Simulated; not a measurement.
Trend from Cr2+ to Sg2+: ionisation energy by Delta-SCF between NIST ground configurations, and size. Calculated with a radial shooting solver on a logarithmic mesh with Libxc functionals: scalar-relativistic Kohn-Sham, BLYP, spin-unpolarised, spherical densities, finite nucleus; Fermi nuclear charge, rms radius of each element as measured or else 0.836 A^(1/3) + 0.57 fm.

| species | configuration | configuration of the ion | IE (eV) | NIST (eV) | kind | -e(HOMO) (eV) | outermost | <r> outermost (bohr) | r at 0.001 e/bohr^3 (bohr) |
|---|---|---|---|---|---|---|---|---|---|
| Cr2+ | [Ar] 3d4 | [Ar] 3d3 | 30.747 | 30.96 | exp. | 22.873 (3d) | 3d | 1.23 | 3.15 |
| Mo2+ | [Kr] 4d4 | [Kr] 4d3 | 26.655 | 27.1 | semi-emp. | 20.753 (4d) | 4d | 1.74 | 3.63 |
| W2+ | [Xe] 4f14 5d4 | [Xe] 4f14 5d3 | 25.343 | 26.0 | semi-emp. | 19.845 (5d) | 5d | 1.89 | 3.77 |
| Sg2+ | [Rn] 5f14 6d3 7s1 | [Rn] 5f14 6d3 | 25.807 | 25.8 | semi-emp. | 20.064 (6d) | 7s | 2.67 | 4.10 |

Reference values: NIST Atomic Spectra Database (exp. = measured, semi-emp. = semi-empirical, theory = theoretical value adopted there). Spin polarisation and multiplet splitting are left out, so open shells lie too high by an amount that depends on their filling. Spin-orbit splitting is averaged out at the scalar-relativistic level.

Beside tabulated values, note that spin-unpolarised runs miss the spin-polarisation part of the exchange energy of open shells, and scalar-relativistic runs lack spin-orbit coupling.

Cost: 8 timed runs behind this took 0.09 to 0.21 s of wall time each (median 0.14 s), on one thread (processor not recorded).
